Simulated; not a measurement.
Reactions of AlClFHSe (`[F][Al]([Cl])[SeH]`).

Calculated with an electronic-structure code (gas phase, PBE0-D4/def2-TZVP geometries, no zero-point term in ΔE). CCSD(T)/CBS adds triple-zeta CCSD(T) − MP2 to the extrapolated MP2 energy (def2 sets, frozen cores). This one scheme is used for every species. DFT in def2-TZVPP. For Br, Se, Ti outer-core shells are correlated without core-valence functions, which leaves a few kJ/mol of doubt a bond. Scalar relativity is left out up to krypton. Each species was taken in one conformer, which may not be the lowest.

| reaction | CCSD(T)/CBS(def2) (kJ/mol) |
| --- | --- |
| `[F][Al]([Cl])[SeH]` + `[SiH3]C1=NCO1` → `[SeH]C1=NCO1` + `[F][Al]([SiH3])[Cl]` | 136 |
| `[F][Al]([Cl])[SeH]` + `FBN[SiH3]` → `[SiH3]NB[SeH]` + `[F][Al]([F])[Cl]` | ? |
| `[F][Al]([Cl])[SeH]` + `SC[SiH2]S` → `S[SiH2]C[SeH]` + `[F][Al]([SH])[Cl]` | 4 |
| `[F][Al]([Cl])[SeH]` + `[F][AlH][NH][SiH3]` → `[SiH3][NH][AlH][SeH]` + `[F][Al]([F])[Cl]` | ? |
| `[F][Al]([Cl])[SeH]` + `[OH][Ti]([OH])([OH])[F]` → `[F][Al]([F])[Cl]` + `[OH][Ti]([OH])([OH])[SeH]` | 2 |
| `[F][Al]([Cl])[SeH]` + `C[SiH2][SiH2]Br` → `[SeH][SiH2]Br` + `C[SiH2][Al]([F])[Cl]` | 49 |
| `[F][Al]([Cl])[SeH]` + `N=C[SiH2]O` → `N=C[SiH2][SeH]` + `[OH][Al]([F])[Cl]` | 20 |

(1) Fill in the missing values. (Estimate.)

Largest T1 diagnostic: 0.023, for `[OH][Ti]([OH])([OH])[F]`.

Answers

(1) The calculation gave: `[F][Al]([Cl])[SeH]` + `FBN[SiH3]` → `[SiH3]NB[SeH]` + `[F][Al]([F])[Cl]`: +14.1 kJ/mol; `[F][Al]([Cl])[SeH]` + `[F][AlH][NH][SiH3]` → `[SiH3][NH][AlH][SeH]` + `[F][Al]([F])[Cl]`: +8.0 kJ/mol.

Wall times of runs on species here (4 to 11 atoms): PBE0-D4/def2-TZVPP single point (20 runs), 1.1 to 4.7 s each; PBE0-D4/def2-TZVP vibrational analysis (12 runs), 12 s to 3 min each. They ran on 2 to 4 threads of various AMD EPYC, Arm Neoverse and Intel Xeon processors (where recorded). Some hosts were shared, so the times are rough. The program was a development build.
